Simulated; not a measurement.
All-electron atom: Md in [Rn] 5f13 7s2.

Calculated with a radial shooting solver on a logarithmic mesh with Libxc functionals: Dirac Kohn-Sham, PBEsol, spin-unpolarised, spherical densities, finite nucleus; open shells are shared between the two j in proportion to 2j + 1; Fermi nuclear charge, rms radius 5.89 fm (estimated from 0.836 A^(1/3) + 0.57 fm).

Energy parts (Ry):
part                        energy
total                  -71605.6471
kinetic                 92811.5637
electron-nucleus      -189659.2579
Hartree                 26369.2702
exchange-correlation    -1127.2231

Orbitals (lengths in bohr, moments of r in powers of bohr; <r^-3> diverges for s and p1/2; r(90%) holds 90 % of the orbital's charge):
1s1/2: occ. 2; eigenvalue (Ry) -10710.15; r(90%) 0.0221
2s1/2: occ. 2; eigenvalue (Ry) -2074.990; r(90%) 0.0777
2p1/2: occ. 2; eigenvalue (Ry) -2011.010; r(90%) 0.0666
2p3/2: occ. 4; eigenvalue (Ry) -1558.617; <r^-3> 49870; r(90%) 0.0819
3s1/2: occ. 2; eigenvalue (Ry) -538.6863; r(90%) 0.189
3p1/2: occ. 2; eigenvalue (Ry) -508.5947; r(90%) 0.181
3p3/2: occ. 4; eigenvalue (Ry) -401.8466; <r^-3> 12890; r(90%) 0.209
3d3/2: occ. 4; eigenvalue (Ry) -354.4104; <r^-3> 2317; r(90%) 0.186
3d5/2: occ. 6; eigenvalue (Ry) -334.0545; <r^-3> 1678; r(90%) 0.194
4s1/2: occ. 2; eigenvalue (Ry) -144.1730; r(90%) 0.394
4p1/2: occ. 2; eigenvalue (Ry) -130.0578; r(90%) 0.394
4p3/2: occ. 4; eigenvalue (Ry) -100.9437; <r^-3> 3582; r(90%) 0.448
4d3/2: occ. 4; eigenvalue (Ry) -78.64996; <r^-3> 616.7; r(90%) 0.449
4d5/2: occ. 6; eigenvalue (Ry) -73.51052; <r^-3> 432.9; r(90%) 0.464
4f5/2: occ. 6; eigenvalue (Ry) -44.12043; <r^-3> 112.9; r(90%) 0.456
4f7/2: occ. 8; eigenvalue (Ry) -42.68403; <r^-3> 104.2; r(90%) 0.463
5s1/2: occ. 2; eigenvalue (Ry) -33.15251; r(90%) 0.785
5p1/2: occ. 2; eigenvalue (Ry) -27.26322; r(90%) 0.813
5p3/2: occ. 4; eigenvalue (Ry) -19.64182; <r^-3> 930.8; r(90%) 0.930
5d3/2: occ. 4; eigenvalue (Ry) -11.02128; <r^-3> 137.8; r(90%) 1.04
5d5/2: occ. 6; eigenvalue (Ry) -9.89879; <r^-3> 94.62; r(90%) 1.08
6s1/2: occ. 2; eigenvalue (Ry) -4.51296; r(90%) 1.76
6p1/2: occ. 2; eigenvalue (Ry) -2.75952; r(90%) 1.99
6p3/2: occ. 4; eigenvalue (Ry) -1.61719; <r^-3> 125.8; r(90%) 2.46
5f5/2: occ. 5.57143; eigenvalue (Ry) -0.47791; <r^-3> 13.11; r(90%) 1.73
5f7/2: occ. 7.42857; eigenvalue (Ry) -0.32055; <r^-3> 11.56; r(90%) 1.82
7s1/2: occ. 2; eigenvalue (Ry) -0.30318; r(90%) 5.64
7p1/2: occ. 0; eigenvalue (Ry) -0.09362; r(90%) 8.18
6d3/2: occ. 0; eigenvalue (Ry) -0.04889; <r^-3> 3.906; r(90%) 6.69

The highest occupied level is 7s1/2 at -4.125 eV. Summed over all electrons, <r^2> = 86.15 bohr^2, which gives a Langevin (diamagnetic) susceptibility term of -68.2 x 10^-6 cm^3/mol. The electron density at the nucleus is 1.326e+07 e/bohr^3.

Cost: the run behind this took 0.26 s on one thread (processor not recorded).
